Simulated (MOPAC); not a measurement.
MOPAC input (PM7) for singlet bromosilylene, HSiBr, at a linear minimum of PM7. The real molecule is bent in its ground state, so the frequencies and thermodynamic values below belong to a wrong structure:

```
PM7 FORCE THERMO(298,298) PRECISE LET GEO-OK AUX(PRECISION=9) THREADS=1
HBrSi

Si   -0.97994181 1   -0.76432602 1    0.66409865 1
H    -1.96285101 1   -1.53335371 1    1.34176914 1
Br    0.47282396 1    0.37246459 1   -0.33822993 1
```

From the last part of the output:

```
    Br    3   3.322774   0.074510   3.334218

          HEAT OF FORMATION =      24.059017 KCALS/MOLE

          ZERO POINT ENERGY       5.224 KCAL/MOL

           NORMAL COORDINATE ANALYSIS (Total motion = 1 Angstrom)

   Root No.       1         2         3         4

                 1 Pi      1 Pi      1 Sig     2 Sig

                 361.7     361.7     514.8    2416.0

           1   -0.0000    0.0000    0.4152   -0.0357
           2   -0.0563    0.0001   -0.0001    0.0000
           3   -0.0001   -0.0563    0.0000   -0.0000
           4    0.0003   -0.0000    0.4334    0.9639
           5    0.9357   -0.0022   -0.0001   -0.0002
           6    0.0022    0.9357    0.0000    0.0000
           7    0.0000   -0.0000   -0.1514    0.0004
           8    0.0080   -0.0000    0.0000   -0.0000
           9    0.0000    0.0080   -0.0000    0.0000

           MASS-WEIGHTED COORDINATE ANALYSIS (NORMAL COORDINATES)

   Root No.       1         2         3         4

                 1 Pi      1 Pi      1 Sig     2 Sig

                 361.7     361.7     514.8    2416.0

           1   -0.0001    0.0000    0.8400   -0.1919
           2   -0.3019    0.0007   -0.0002    0.0001
           3   -0.0007   -0.3019    0.0000   -0.0000
           4    0.0003   -0.0000    0.1661    0.9814
           5    0.9506   -0.0023   -0.0000   -0.0003
           6    0.0023    0.9506    0.0000    0.0000
           7    0.0000   -0.0000   -0.5166    0.0035
           8    0.0722   -0.0002    0.0001   -0.0000
           9    0.0002    0.0722   -0.0000    0.0000

          DESCRIPTION OF VIBRATIONS

 VIBRATION          2    1Pi         ATOM PAIR     ENERGY CONTRIBUTION    RADIAL
 FREQUENCY           361.72         Si1 -- H 2         +99.1% ( 99.5%)      0.0%
 TRANSITION DIPOLE   0.3465         Si1 -- Br3          +0.9% (  9.6%)      0.0%
 TRAVEL (Ang.)       0.4197
 REDUCED MASS        1.0585
 EFFECTIVE MASS      2.0593
 FORCE CONSTANT      0.0816

 VIBRATION          3    1Sig        ATOM PAIR     ENERGY CONTRIBUTION    RADIAL
 FREQUENCY           514.84         Si1 -- Br3         +74.0% (123.7%)    100.0%
 TRANSITION DIPOLE   2.3610         Si1 -- H 2         +26.0% ( 73.3%)    100.0%
 TRAVEL (Ang.)       0.0816
 REDUCED MASS       19.6727
 EFFECTIVE MASS     48.8512
 FORCE CONSTANT      3.0722

 VIBRATION          4    2Sig        ATOM PAIR     ENERGY CONTRIBUTION    RADIAL
 FREQUENCY          2415.95         Si1 -- H 2         +99.7% (100.0%)    100.0%
 TRANSITION DIPOLE   0.3679         Si1 -- Br3          +0.3% (  5.1%)    100.0%
 TRAVEL (Ang.)       0.1694
 REDUCED MASS        0.9731
 EFFECTIVE MASS      1.3733
 FORCE CONSTANT      3.3464

      SYMMETRY NUMBER FOR POINT-GROUP C*v =  1

          SYSTEM IS A GROUND STATE

 HBrSi

          MOLECULE IS LINEAR

          THERE ARE  4 GENUINE VIBRATIONS IN THIS SYSTEM
          THIS THERMODYNAMICS CALCULATION IS LIMITED TO
          MOLECULES WHICH HAVE NO INTERNAL ROTATIONS

                    CALCULATED THERMODYNAMIC PROPERTIES
                                          *
   TEMP. (K)   PARTITION FUNCTION   H.O.F.    ENTHALPY  HEAT CAPACITY ENTROPY
                                   KCAL/MOL   CAL/MOLE    CAL/K/MOL  CAL/K/MOL

 298.00  VIB.     0.1600D+01                   570.6873     4.3203     2.8495
         ROT.     0.1234D+04                   592.1869     1.9872    16.1319
         INT.     0.1975D+04                  1162.8741     6.3075    18.9814
         TRA.     0.1100D+28                  1480.4672     4.9680    39.9726
         TOT.                       24.059    2643.3413    11.2756    58.9540

   *: NOTE: HEATS OF FORMATION ARE RELATIVE TO THE
            ELEMENTS IN THEIR STANDARD STATE AT 298K
              (=  Standard Enthalpy of Formation).

            Hvib:  Zero-point energy is not included.
                   frequencies of less than zero cm-1 are not included.
            Hrot = (3/2)RT
            Htra = (3/2)RT + pV = (5/2)RT

            Heat capacity is Cp, not Cv

          For more information, see: HTTP://OpenMOPAC.net/Manual/thermochemistry.html

           FORCE CONSTANT IN CARTESIAN COORDINATES (Millidynes/A)

    ATOM   CHEMICAL       X               Y               Z
   NUMBER   SYMBOL  FORCE CONSTANT  FORCE CONSTANT  FORCE CONSTANT

      1      Si        6.649841        0.196250        0.196250
      2       H        3.342826        0.070280        0.070280
      3      Br        3.333962        0.032032        0.032031

 **********************
 *                    *
 * JOB ENDED NORMALLY *
 *                    *
 **********************

 == MOPAC DONE ==
```
